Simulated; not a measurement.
The numbers below are computed, except where a source is named.
All-electron atom: Sc+ in [Ar] 3d1 4s1 (the NIST ground configuration). Code: a radial shooting solver on a logarithmic mesh with Libxc functionals. Model: scalar-relativistic Kohn-Sham, LDA (Slater exchange, Perdew-Zunger correlation), spin-polarised, spherical densities, finite nucleus; open shells are filled with parallel spins first; Fermi nuclear charge, rms radius 3.5459 fm.

Local quantities along the radius. ELF = 1/(1 + alpha^2) is the electron localisation function; alpha = (tau - tau_W)/tau_unif compares the Pauli kinetic energy density with that of the uniform gas (summed over spins). tau is taken from the large components.

| r (bohr) | ELF | alpha |
|---|---|---|
| 0.003555 | 1.000 | 0.01423 |
| 0.004666 | 1.000 | 0.01493 |
| 0.006075 | 1.000 | 0.01601 |
| 0.007975 | 1.000 | 0.01772 |
| 0.01038 | 1.000 | 0.02025 |
| 0.01363 | 0.999 | 0.02434 |
| 0.01775 | 0.999 | 0.03084 |
| 0.0233 | 0.998 | 0.04251 |
| 0.03033 | 0.996 | 0.06388 |
| 0.03982 | 0.988 | 0.1100 |
| 0.05226 | 0.954 | 0.2194 |
| 0.06805 | 0.808 | 0.4874 |
| 0.08932 | 0.450 | 1.105 |
| 0.1163 | 0.263 | 1.675 |
| 0.1527 | 0.394 | 1.240 |
| 0.1988 | 0.695 | 0.6627 |
| 0.2609 | 0.840 | 0.4372 |
| 0.3398 | 0.812 | 0.4813 |
| 0.446 | 0.397 | 1.232 |
| 0.5807 | 0.119 | 2.720 |
| 0.7622 | 0.517 | 0.9657 |
| 0.9925 | 0.839 | 0.4383 |
| 1.303 | 0.804 | 0.4945 |
| 1.696 | 0.498 | 1.003 |
| 2.227 | 0.186 | 2.093 |
| 2.899 | 0.353 | 1.353 |
| 3.806 | 0.721 | 0.6216 |
| 4.955 | 0.765 | 0.5542 |
| 6.505 | 0.477 | 1.047 |
| 8.47 | 0.059 | 3.995 |

On this mesh the ELF has minima near r = 0.12, 0.58, 2.2 bohr, which separate the shells, and maxima near 0.30 (0.85), 1.1 (0.85), 4.4 (0.78).

Run time: the calculation behind this took 0.12 s of wall time on one thread (processor not recorded).
